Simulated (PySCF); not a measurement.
## A survey of $^{17}$O NMR shifts

[PySCF 2.14.0 with density-fitted response routines: GFN2-xTB geometry; PBE0/pcSseg-1 with gauge-including orbitals; gas phase; a single conformation; averaged over atoms made equivalent by symmetry, fast rotation or ring inversion; non-relativistic]

Shieldings were converted by a linear fit to measured shifts: $^{17}$O: δ = 266.70 − 0.911σ (rms 10.7 ppm, 155 shifts, 12.2 ppm with the 3 outliers that the fit left out vs liquid water, solution or neat liquid). Occasional misses reach two or three times the rms, and more in compound classes unlike the fitted ones.

(1) Give the $^{17}$O shifts of `C#CC[SiH2]O`, `O=C(O)C1=C[C@H]1[SiH2]CF`, `C=C[Si@@H](Cl)[SiH2]C=O`, `O=C(O)C1=C[C@@H]1C[SiH2]F`.

(2) Order these by $^{17}$O shift, lowest first.
A. O=C[SiH]1CC1
B. CC#C[SiH2]O[Si@@H]1C=C[SiH2]N1
C. O=C1CC[SiH2]1
D. CC#C[SiH2]O

Results:

(1) 
```csv
compound,environment,δ (ppm)
C#CC[SiH2]O,"oxygen bonded to Si, H",-30.1
[O:1]=[C:2]([OH:3])[C:4]1=[CH:5][C@H:6]1[SiH2:7][CH2:8][F:9],O1: carbonyl oxygen,363.5
[O:1]=[C:2]([OH:3])[C:4]1=[CH:5][C@H:6]1[SiH2:7][CH2:8][F:9],O3: acid hydroxyl oxygen,155.1
C=C[Si@@H](Cl)[SiH2]C=O,carbonyl oxygen,811.6
[O:1]=[C:2]([OH:3])[C:4]1=[CH:5][C@@H:6]1[CH2:7][SiH2:8][F:9],O1: carbonyl oxygen,363.8
[O:1]=[C:2]([OH:3])[C:4]1=[CH:5][C@@H:6]1[CH2:7][SiH2:8][F:9],O3: acid hydroxyl oxygen,156.9
```

(2) D (-19.8 ppm, oxygen bonded to Si, H), B (23.2 ppm, oxygen bonded to 2 Si), C (772.8 ppm, carbonyl oxygen), A (810.7 ppm, carbonyl oxygen).

In solution the two oxygens of a carboxylic acid give one averaged line by proton exchange, and hydrogen bonding shields acid and N–H amide carbonyl oxygens by tens of ppm; neither is in these numbers.

Timing: 8 timed runs behind this (PBE0/pcSseg-1 NMR shielding; inputs of 11 to 21 atoms) needed 11 s to 2 min of wall time each (median 36 s), on one thread of Arm Neoverse N1 or Arm Neoverse V1. The hosts were shared with other jobs, which can slow a run.
